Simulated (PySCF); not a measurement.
## Does the structure fit the spectrum?

A compound C5H15NSi3 gives the data below (simulated from a calculation) and was assigned the structure `C/C=C\[Si@@H]1CC[SiH2][SiH2]N1`.

¹³C{¹H} NMR (computed): δ 154.6 (C), 114.7 (CH2), 50.9 (C), 26.2 (CH3), 9.2 (CH2).

¹H NMR (300 MHz, computed): δ 5.03 (m, 1H), 4.95 (m, 1H), 4.63 (s, 6H), 3.59 (m, 1H), 2.57 (m, 1H), 2.13 (s, 3H), 1.84 (m, 1H), 0.66 (m, 1H).

[PySCF 2.14: NMR shieldings at PBE0/pcSseg-1/GIAO; GFN2-xTB geometry; single conformer; relativity neglected; gas phase; equivalent nuclei averaged]

Referencing at the same level of theory: TMS for ¹H (σ = 31.72 ppm) and ¹³C (σ = 186.93 ppm).

**Question.** Compare with the shifts computed for the proposed structure, pairing carbons in order of shift.

**Answer.** Structure with atom numbers: `[CH3:1]/[CH:2]=[CH:3]\[Si@@H:4]1[CH2:5][CH2:6][SiH2:7][SiH2:8][NH:9]1`. Hydrogens are named by the atom that carries them.

| atom | computed for proposal | given list | difference |
| --- | --- | --- | --- |
| C2 | 154.0 | 154.6 | -0.6 |
| C3 | 133.7 | 114.7 | +19.0 |
| C1 | 24.1 | 50.9 | -26.8 |
| C5 | 13.4 | 26.2 | -12.8 |
| C6 | 5.9 | 9.2 | -3.3 |

The rms difference is 15.9 ppm and the largest -26.8 ppm at C1 (allylic methyl carbon). The carbon types in order of shift don't match either: CH, CH, CH3, CH2, CH2 for the proposal against C, CH2, C, CH3, CH2 in the data. The proposal doesn't fit.

**Question.** Which isomer fits?

**Answer.** SMILES C=C(C)[C@]1(N([SiH3])[SiH3])C[SiH2]1.

1. Carbon types of the structure: 2 × C, 2 × CH2, 1 × CH3, leaving 8 H on heteroatoms.
2. δC 154.6: fully substituted alkene carbon; the olefinic region.
3. δC 114.7: terminal =CH2 carbon; an sp2 carbon of a C=C bond.
4. δH 5.03, 4.95: hydrogen on a terminal =CH2 carbon; attached to an sp2 carbon and in the plane of the double bond.
5. δH 2.13: hydrogen on an allylic methyl carbon; allylic position.

Other isomers checked: C#C[C@@](C)([SiH2]C)N([SiH3])[SiH3] (rms 31.9 ppm).

The data come from this structure; uniqueness wasn't tested.

Shifts are as computed. Against solution values, carbons near 30 ppm lie about +3 ppm off and those near 130 ppm about +5 ppm. Of 1309 compounds with measured shifts, 239 miss one by over three times the rms of a fit or turn the order of signals round; such compounds aren't used in these exercises. Multiplicities follow the n + 1 count of equivalent neighbours, as no J values were calculated; m marks all less simple cases, F and P coupling included.

Time and hardware: 3 timed runs behind this (PBE0/pcSseg-1 NMR shielding; inputs of 24 atoms) needed 67 s to 2.8 min of wall time each, on one thread of various Arm Neoverse and Intel Xeon processors. The hosts were shared with other jobs, which can slow a run.
